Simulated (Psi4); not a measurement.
C2H10Al2O2, singlet, geometry from GFN2-xTB (such geometries of metal compounds can be far from the true shape); MP2/STO-3G (Psi4).

Psi4 was given this input:
```
memory 2 GB

molecule mol {
0 1
  Al    1.351902   -0.253928   -0.030638
  Al   -1.351902    0.253928    0.030638
  O     0.225722    1.195368    0.052758
  C     0.489290    2.579659    0.209675
  H     1.433324    2.713717    0.741415
  H     0.558028    3.063339   -0.765964
  H    -0.317610    3.042595    0.781097
  H     2.086518   -0.407906    1.318008
  H     2.032573   -0.365784   -1.411360
  O    -0.225722   -1.195368   -0.052758
  C    -0.489290   -2.579659   -0.209675
  H    -1.433324   -2.713717   -0.741415
  H     0.317610   -3.042595   -0.781097
  H    -0.558028   -3.063339    0.765964
  H    -2.032573    0.365784    1.411360
  H    -2.086518    0.407906   -1.318008
}

set basis sto-3g
set reference rhf

energy('mp2')
print_variables()
```

Problem. Predict the main parts of the log of this Psi4 run.

Solution. 
```
    SCF Algorithm Type (re)set to DF.

   => Loading Basis Set <=

    Name: STO-3G
    Role: ORBITAL
    Keyword: BASIS

         ---------------------------------------------------------
                                   SCF
               by Justin Turney, Rob Parrish, Andy Simmonett
                          and Daniel G. A. Smith
                              RHF Reference
         ---------------------------------------------------------

  ==> Geometry <==

    Molecular point group: ci
    Full point group: Ci

    Geometry (in Angstrom), charge = 0, multiplicity = 1:

       Center              X                  Y                   Z               Mass
    ------------   -----------------  -----------------  -----------------  -----------------
         AL           1.351902000000    -0.253928000000    -0.030638000000    26.981538530000
         AL          -1.351902000000     0.253928000000     0.030638000000    26.981538530000
         O            0.225722000000     1.195368000000     0.052758000000    15.994914619570
         C            0.489290000000     2.579659000000     0.209675000000    12.000000000000
         H            1.433324000000     2.713717000000     0.741415000000     1.007825032230
         H            0.558028000000     3.063339000000    -0.765964000000     1.007825032230
         H           -0.317610000000     3.042595000000     0.781097000000     1.007825032230
         H            2.086518000000    -0.407906000000     1.318008000000     1.007825032230
         H            2.032573000000    -0.365784000000    -1.411360000000     1.007825032230
         O           -0.225722000000    -1.195368000000    -0.052758000000    15.994914619570
         C           -0.489290000000    -2.579659000000    -0.209675000000    12.000000000000
         H           -1.433324000000    -2.713717000000    -0.741415000000     1.007825032230
         H            0.317610000000    -3.042595000000    -0.781097000000     1.007825032230
         H           -0.558028000000    -3.063339000000     0.765964000000     1.007825032230
         H           -2.032573000000     0.365784000000     1.411360000000     1.007825032230
         H           -2.086518000000     0.407906000000    -1.318008000000     1.007825032230

  Running in ci symmetry.

  Rotational constants: A =      0.12601  B =      0.06039  C =      0.04306 [cm^-1]
  Rotational constants: A =   3777.70462  B =   1810.32770  C =   1290.81422 [MHz]
  Nuclear repulsion =  388.487474945433235

  Charge       = 0
  Multiplicity = 1
  Electrons    = 64
  Nalpha       = 32
  Nbeta        = 32

  ==> Algorithm <==

  SCF Algorithm Type is DF.
  DIIS enabled.
  MOM disabled.
  Fractional occupation disabled.
  Guess Type is SAD.
  Energy threshold   = 1.00e-08
  Density threshold  = 1.00e-08
  Integral threshold = 1.00e-12

  ==> Primary Basis <==

  Basis Set: STO-3G
    Blend: STO-3G
    Number of shells: 32
    Number of basis functions: 48
    Number of Cartesian functions: 48
    Spherical Harmonics?: true
    Max angular momentum: 1

   => Loading Basis Set <=

    Name: (STO-3G AUX)
    Role: JKFIT
    Keyword: DF_BASIS_SCF

  ==> Integral Setup <==

  SCF_SUBTYPE=INCORE selected. In-core MEM_DF algorithm will be used.
  Using in-core AOs.

  ==> MemDFJK: Density-Fitted J/K Matrices <==

    J tasked:                   Yes
    K tasked:                   Yes
    wK tasked:                   No
    Algorithm:                 Core
    Schwarz Cutoff:           1E-12
    Mask sparsity (%):       3.2118
    Fitting Condition:        1E-10

   => Auxiliary Basis Set <=

  Basis Set: (STO-3G AUX)
    Blend: DEF2-UNIVERSAL-JKFIT
    Number of shells: 236
    Number of basis functions: 740
    Number of Cartesian functions: 874
    Spherical Harmonics?: true
    Max angular momentum: 4

  Minimum eigenvalue in the overlap matrix is 2.3097081973E-01.
  Reciprocal condition number of the overlap matrix is 1.0286330797E-01.
    Using symmetric orthogonalization.

[...]

  ==> Post-Iterations <==

    Orbital Energies [Eh]
    ---------------------

    Doubly Occupied:

[...]
    Virtual:

[...]
      24Ag     0.799797

    Final Occupation by Irrep:
             Ag    Au
    DOCC [    16,   16 ]
    NA   [    16,   16 ]
    NB   [    16,   16 ]

  @DF-RHF Final Energy:  -706.56325471203593

   => Energetics <=

    Nuclear Repulsion Energy =            388.4874749454332346
    One-Electron Energy =               -1757.5683932677352459
    Two-Electron Energy =                 662.5176636102661405
    Total Energy =                       -706.5632547120359277

Computation Completed

Properties will be evaluated at   0.000000,   0.000000,   0.000000 [a0]

Properties computed using the SCF density matrix

 Multipole Moments:

 ------------------------------------------------------------------------------------
     Multipole            Electronic (a.u.)      Nuclear  (a.u.)        Total (a.u.)
 ------------------------------------------------------------------------------------

 L = 1.  Multiply by 2.5417464519 to convert [e a0] to [Debye]
 Dipole X            :          0.0000000            0.0000000            0.0000000
 Dipole Y            :          0.0000000           -0.0000000           -0.0000000
 Dipole Z            :          0.0000000            0.0000000            0.0000000
 Magnitude           :                                                    0.0000000

 ------------------------------------------------------------------------------------

  //>>>>>>>>>>>>>>>>>>>>>>>>>>>>>>>>>>>//
  //               DFMP2               //
  //<<<<<<<<<<<<<<<<<<<<<<<<<<<<<<<<<<<//

   => Loading Basis Set <=

    Name: (STO-3G AUX)
    Role: RIFIT
    Keyword: DF_BASIS_MP2

	 --------------------------------------------------------
	                          DF-MP2
	      2nd-Order Density-Fitted Moller-Plesset Theory

	        Rob Parrish, Justin Turney, Andy Simmonett,
	           Ed Hohenstein, and C. David Sherrill
	 --------------------------------------------------------

   => Auxiliary Basis Set <=

  Basis Set: (STO-3G AUX)
    Blend: DEF2-SVP-RI
    Number of shells: 164
    Number of basis functions: 456
    Number of Cartesian functions: 516
    Spherical Harmonics?: true
    Max angular momentum: 3

	 --------------------------------------------------------
	                 NBF =    48, NAUX =   456
	 --------------------------------------------------------
	   CLASS    FOCC     OCC    AOCC    AVIR     VIR    FVIR
	   PAIRS       0      32      32      16      16       0
	 --------------------------------------------------------

	-----------------------------------------------------------
	 ==================> DF-MP2 Energies <====================
	-----------------------------------------------------------
	 Reference Energy          =    -706.5632547120359277 [Eh]
	 Singles Energy            =      -0.0000000000000000 [Eh]
	 Same-Spin Energy          =      -0.0344042267729684 [Eh]
	 Opposite-Spin Energy      =      -0.2195452187326919 [Eh]
	 Correlation Energy        =      -0.2539494455056603 [Eh]
	 Total Energy              =    -706.8172041575415960 [Eh]
	-----------------------------------------------------------
	 ================> DF-SCS-MP2 Energies <==================
	-----------------------------------------------------------
	 SCS Same-Spin Scale       =       0.3333333333333333 [-]
	 SCS Opposite-Spin Scale   =       1.2000000000000000 [-]
	 SCS Same-Spin Energy      =      -0.0114680755909895 [Eh]
	 SCS Opposite-Spin Energy  =      -0.2634542624792303 [Eh]
	 SCS Correlation Energy    =      -0.2749223380702197 [Eh]
	 SCS Total Energy          =    -706.8381770501061965 [Eh]
	-----------------------------------------------------------

  Variable Map:
  ----------------------------------------------------------------------------
[...]
  Array Variable Map:
  ----------------------------------------------------------------------------
[...]
[...]
```
